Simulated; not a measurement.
Consider the formal exchange of groups at the Si–C bond: `[SiH3]C1([SiH3])[SiH2]S1` + `[CH2]1[NH][GeH2]1` → `[SiH3][CH]1[NH][GeH2]1` + `[SiH3]C1[SiH2]S1`.

Program: an electronic-structure code. Geometries: PBE0-D4/def2-TZVP. ΔE: electronic, gas phase. CBS: MP2 limit from def2 TZ/QZ plus the TZ coupled-cluster correction, frozen cores. DFT in def2-TZVPP. B3LYP here is the variant with VWN-RPA as its local correlation; programs differ in this. For Ge outer-core shells are correlated without core-valence functions, which leaves a few kJ/mol of doubt a bond. Scalar relativity is left out up to krypton.

(1) Is it downhill or uphill in electronic energy at CCSD(T)/CBS, and by how much? (An estimate is asked.)

(2) What do these levels give: r2SCAN-D4, PBE0-D4, B3LYP-D4, PBE0, HF/def2-QZVPP, SCS-MP2/def2-QZVPP? (Estimate.)

Largest T1 diagnostic among the species: 0.013.

Answers

(1) The program gave: Uphill: ΔE = +0.15 eV.

(2) Computed: r2SCAN-D4 0.14, PBE0-D4 0.16, B3LYP-D4 0.15, PBE0 0.12, HF/def2-QZVPP 0.07, SCS-MP2/def2-QZVPP 0.15 eV.

The D4 term adds +0.08 eV with B3LYP and +0.04 eV with PBE0; it sums over pairs of atoms, weighted by their polarisabilities, and B3LYP, whose exchange is more repulsive, gets the larger term. In def2-TZVPP, CCSD(T) changes the Hartree–Fock value by +0.08 eV (the triples alone add +0.02 eV) and MP2 changes it by +0.11 eV.

Wall-clock times of runs on species here (8 to 13 atoms): PBE0-D4/def2-TZVPP single point (4 runs), 2.9 to 6.5 s each; CCSD(T)/def2-TZVPP single point (4 runs), 63 s to 11 min each. They ran on 2 to 4 threads of Arm Neoverse V1 or Arm Neoverse V2 (where recorded). Some hosts were shared, so the times are rough. The program was a development build.
